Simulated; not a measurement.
Harmonic frequencies (cm⁻¹) at PBE0-D4/def2-TZVP from the program: 66, 88, 163, 221, 367, 623, 710, 748, 763, 864, 910, 1001, 1043, 1049, 1076, 1159, 1208, 1254, 1321, 1424, 1448, 1449, 2569, 2579, 2649, 3016, 3024, 3079, 3127, 3135.

Each molecule was computed in one conformer, which needn't be the lowest.

(1) Which molecule is it?
A. `BC(B)C`
B. `BCCB`
C. `CBBC`
D. `BCBC`

Results:

(1) D.

Wall-clock times of runs on species here: PBE0-D4/def2-TZVP vibrational analysis (4 runs), 2.8 to 3.3 min each. They ran on 2 threads of Arm Neoverse V1. Shared hosts; development build.
